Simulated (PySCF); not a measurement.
**C5H4O3: full NMR table**

| Item | Value |
| --- | --- |
| Formula | C5H4O3 |
| SMILES | O=C(O)c1ccco1 |
| InChI | InChI=1S/C5H4O3/c6-5(7)4-2-1-3-8-4/h1-3H,(H,6,7) |
| Degrees of unsaturation | 4 |
| Carbon signals | 5 |
| Proton signals | 4 |

Atom-mapped SMILES (the numbers label the heavy atoms): `[O:1]=[C:2]([OH:3])[c:4]1[cH:5][cH:6][cH:7][o:8]1` (H(Xn): hydrogen on atom n).

Computed data (PySCF 2.14.0 with density-fitted response routines): shieldings: GIAO B97-2/pcSseg-2, coordinates at the PBE0-D3(BJ)/def2-TZVP level. In vacuum, single conformer, non-relativistic.

Referencing at the same level of theory: TMS for ¹H (31.64 ppm), ¹³C (185.38 ppm); ¹⁷O (327.66 ppm) vs H2O.

| carbon | δC, type | δH (multiplicity) | HMBC from (2–3 bonds) | span of the C tensor (ppm) |
| --- | --- | --- | --- | --- |
| C2 | 164.2, C | – | H(C5) | 148 |
| C4 | 151.9, C | – | H(C5), H(C7), H(C6) | 127 |
| C5 | 128.4, CH | 7.67 (m) | H(C7), H(C6) | 196 |
| C6 | 118.3, CH | 6.73 (m) | H(C5), H(C7) | 176 |
| C7 | 152.6, CH | 7.64 (m) | H(C5), H(C6) | 154 |

Other nuclei:
```csv
atoms,nucleus,environment,δ (ppm),σ (ppm)
H(O3),¹H,hydrogen on an acid hydroxyl oxygen,5.95,25.68
O1,¹⁷O,carbonyl oxygen,378.9,-51.2
O8,¹⁷O,aromatic ring oxygen,301.8,25.8
O3,¹⁷O,acid hydroxyl oxygen,193.9,133.8
```

- Carbon types of the structure: 2 × C, 3 × CH, leaving 1 H on heteroatoms.
- δC 164.2: carboxylic acid carbon; lone-pair donation from the attached heteroatom keeps it upfield of a ketone carbonyl.
- δC 152.6: aromatic CH next to the ring oxygen.
- δC 151.9: substituted aromatic carbon next to the ring oxygen.
- δC 128.4, 118.3: aromatic CH.
- δH 7.64: hydrogen on an aromatic CH next to the ring oxygen; the ring current deshields protons in the ring plane.

Exchangeable OH/NH protons stand at their gas-phase positions; hydrogen bonding in a real sample shifts them, mostly to higher δ. Shifts are as computed. Against solution values, carbons near 30 ppm lie about +3 ppm off and those near 130 ppm about +7 ppm. Of 1211 compounds with measured shifts, 218 miss one by over three times the rms of a fit or turn the order of signals round; such compounds aren't used in these exercises. In solution the two oxygens of a carboxylic acid exchange roles by proton transfer and give one 17O line. Hydrogen bonding in solution shields acid and N–H amide carbonyl oxygens by tens of ppm. Hydrogen bonding in solution deshields acid and N–H amide carbonyl carbons by as much as 10 ppm beyond these values. Unscaled 17O shifts of doubly bonded oxygen tend to come out too high, by tens of ppm or more. Experimental scales use liquid or dissolved standards, which lie at an offset from isolated H2O (liquid H2O: subtract about 36 ppm). No couplings were computed; multiplicities are counted from neighbouring protons, with m where these are inequivalent, close in shift, in a saturated or five-membered ring or joined by F or P, and br s for small geminal =CH2 splittings.

The B97-2/pcSseg-2 NMR shielding run behind this (12 atoms in its input) took 27 s of wall time on one thread of AMD EPYC 9R45, with a peak memory of 1.5 GiB. The host was shared, so the time is rough.
